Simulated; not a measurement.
Values are calculated unless marked as measured or tabulated.
All-electron atom: No91+ in [Ne] 3s1 (the NIST ground configuration). Level of theory: non-relativistic Kohn-Sham, PBE, spin-polarised, spherical densities, point nucleus; open shells are filled with parallel spins first (spin-orbit coupling, left out, can overturn this in heavy ions); relativity is left out, which matters for an element this heavy (a radial shooting solver on a logarithmic mesh with Libxc functionals).

Normalised radial functions P(r) = r R(r), r in bohr:

r,1s up,1s down,3s down
0.001624,2.8206,2.8205,0.5086
0.002015,3.3636,3.3635,0.6052
0.002501,3.9729,3.9728,0.7121
0.003104,4.6368,4.6367,0.8263
0.003852,5.3322,5.3320,0.9414
0.004781,6.0203,6.0201,1.0468
0.005934,6.6443,6.6441,1.1265
0.007364,7.1288,7.1287,1.1579
0.00914,7.3857,7.3857,1.1120
0.01134,7.3272,7.3272,0.9558
0.01408,6.8888,6.8889,0.6584
0.01747,6.0595,6.0596,0.2038
0.02169,4.9082,4.9083,-0.3902
0.02691,3.5897,3.5898,-1.0492
0.0334,2.3136,2.3137,-1.6245
0.04146,1.2751,1.2751,-1.9006
0.05145,0.5788,0.5788,-1.6522
0.06386,0.2066,0.2066,-0.7616
0.07925,0.0548,0.0548,0.6375
0.09836,0.0100,0.0100,2.0976
0.1221,0.0012,0.0012,3.0100
0.1515,0.0001,0.0001,2.9778
0.188,0.0000,0.0000,2.1490
0.2334,0.0000,0.0000,1.1151
0.2896,0.0000,0.0000,0.3969
0.3595,0.0000,0.0000,0.0903
0.4461,0.0000,0.0000,0.0119

1s up: eigenvalue -134002 eV, 0 radial nodes, <r> = 0.0148 bohr, 90 % of the charge inside 0.0263 bohr. 1s down: eigenvalue -133997 eV, 0 radial nodes, <r> = 0.0148 bohr, 90 % of the charge inside 0.0263 bohr. 3s down (empty): eigenvalue -13305.1 eV, 2 radial nodes at r = 0.0189, 0.0723 bohr, <r> = 0.140 bohr, 90 % of the charge inside 0.202 bohr.

Timing: the calculation behind this took 0.06 s on one thread (processor not recorded).
